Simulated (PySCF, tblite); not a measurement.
Isomers of C4H13ClSSi2. Method: GFN2-xTB as coded in tblite; computed harmonic values from a numerical Hessian at the method's own geometry, unscaled. This tight-binding method is rough: wavenumbers can miss measured ones by several per cent, in bad cases by 10 to 20. Modes of hydrogen on silicon can be 10 to 20 % off. One conformer each.

Electronic energies: PBE0/pcSseg-1 single points on the GFN2-xTB geometries (PySCF, gas phase).

| SMILES | electronic energy, lowest = 0 (kJ/mol) |
| --- | --- |
| CC(C)[SiH2]SC[SiH2]Cl | 139.0 |
| CC[C@H]([SiH2]Cl)[SiH2]SC | 136.1 |
| CS[Si@@H](Cl)CCC[SiH3] | 126.6 |
| CS[C@@](C)([SiH3])C[SiH2]Cl | 249.3 |
| CS[SiH2]C[C@@H](C)[SiH2]Cl | 141.9 |
| CC(C)(C)[Si@H](Cl)S[SiH3] | 50.1 |
| CCC[Si@H](Cl)S[SiH2]C | 0.0 |
| C[SiH2]S[Si@@H](Cl)C(C)C | 6.1 |

Q: How do GFN2-xTB zero-point energies change the relative energies?

A: 
```csv
SMILES,ZPE (kJ/mol),of it from modes above 1550 cm⁻¹,electronic (kJ/mol),"with ZPE, lowest = 0 (kJ/mol)",lowest mode (cm⁻¹),rings
CCC[Si@H](Cl)S[SiH2]C,416.8,221.1,0.0,0.0,24,0
C[SiH2]S[Si@@H](Cl)C(C)C,416.6,221.6,6.1,5.9,16,0
CC(C)(C)[Si@H](Cl)S[SiH3],413.5,218.2,50.1,46.8,20,0
CS[Si@@H](Cl)CCC[SiH3],408.8,215.3,126.6,118.6,24,0
CC[C@H]([SiH2]Cl)[SiH2]SC,410.7,215.9,136.1,129.9,39,0
CC(C)[SiH2]SC[SiH2]Cl,410.0,216.0,139.0,132.2,21,0
CS[SiH2]C[C@@H](C)[SiH2]Cl,409.7,215.7,141.9,134.8,23,0
CS[C@@](C)([SiH3])C[SiH2]Cl,398.7,211.7,249.3,231.2,18,0
```

The zero-point energies span 18.1 kJ/mol, from `CS[C@@](C)([SiH3])C[SiH2]Cl` to `CCC[Si@H](Cl)S[SiH2]C`. The order is unchanged.

Q: And how do the electronic energies of GFN2-xTB itself compare?

A: `CCC[Si@H](Cl)S[SiH2]C` 30.1; `C[SiH2]S[Si@@H](Cl)C(C)C` 30.0; `CC(C)(C)[Si@H](Cl)S[SiH3]` 0.0; `CS[Si@@H](Cl)CCC[SiH3]` 124.1; `CC[C@H]([SiH2]Cl)[SiH2]SC` 105.3; `CC(C)[SiH2]SC[SiH2]Cl` 109.4; `CS[SiH2]C[C@@H](C)[SiH2]Cl` 111.2; `CS[C@@](C)([SiH3])C[SiH2]Cl` 186.2 kJ/mol, lowest = 0. Against the energies above, taken from the same isomer `CCC[Si@H](Cl)S[SiH2]C`, the largest difference is 93.2 kJ/mol.

Wall-clock times with 21 atoms in the input: PBE0/pcSseg-1 NMR shielding in PySCF (8 runs), 50 s to 2.5 min each. They ran on one thread of various AMD EPYC and Arm Neoverse processors. Each time covers all that its run computed. The hosts were shared with other jobs, which can slow a run.
